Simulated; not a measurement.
Isolated molecules relaxed with PBE0-D4/def2-TZVP; ΔE leaves out vibrations. CCSD(T)/CBS adds triple-zeta CCSD(T) − MP2 to the extrapolated MP2 energy (def2 sets, frozen cores). Functionals use def2-TZVPP. B3LYP here is the variant with VWN-RPA as its local correlation; programs differ in this. One conformer a species, not always the lowest.

`C#[C][AlH][CH2]C` + `NC[S][AlH2]` → `C[CH2][AlH][AlH2]` + `C#CSCN`  (formal exchange of groups at the Al–C bond)

```csv
level,ΔE (kJ/mol),difference from CCSD(T)/CBS
PBE-D4,161.3,-35.6
r2SCAN-D4,183.9,-13.0
PBE0-D4,171.4,-25.5
B3LYP-D4,184.2,-12.7
ωB97X-V,187.7,-9.2
ωB97M-V,200.9,4.0
B2PLYP,192.1,-4.8
PBE,161.4,-35.5
r2SCAN,183.9,-13.0
PBE0,171.4,-25.5
B3LYP,184.2,-12.7
HF/def2-TZVPP,205.8,8.9
MP2/def2-TZVPP,200.4,3.5
SCS-MP2/def2-TZVPP,199.0,2.1
CCSD/def2-TZVPP,194.4,-2.5
CCSD(T)/def2-TZVPP,192.0,-4.9
HF/def2-QZVPP,206.6,9.7
MP2/def2-QZVPP,203.4,6.5
SCS-MP2/def2-QZVPP,202.5,5.6
HF/CBS(def2),206.8,9.9
MP2/CBS(def2),205.2,8.3
CCSD/CBS(def2),199.2,2.3
CCSD(T)/CBS,196.9,0
```

Largest T1 diagnostic among the species: 0.013.

In def2-TZVPP, CCSD(T) changes the Hartree–Fock value by −13.8 kJ/mol (the triples alone add −2.3 kJ/mol) and MP2 changes it by −5.5 kJ/mol. From PBE to PBE0 (25 % exact exchange), in def2-TZVPP and without D4, ΔE moves by +10.1 kJ/mol.

CCSD(T)/CBS has its own doubt, a few kJ/mol and more with outer-core shells, so smaller differences from it don't rank the levels.

Wall-clock times of runs on species here (10 to 12 atoms): PBE-D4/def2-TZVPP single point (4 runs), 2.8 to 4.7 s each; B3LYP-D4/def2-TZVPP single point (4 runs), 5.5 to 8.5 s each; MP2/def2-QZVPP single point (4 runs), 23 to 39 s each; CCSD(T)/def2-TZVPP single point (4 runs), 82 s to 11 min each. They ran on 2 to 4 threads of Arm Neoverse V1 or Intel Xeon 6975P-C (where recorded). Some hosts were shared with other jobs. The program was a development build.
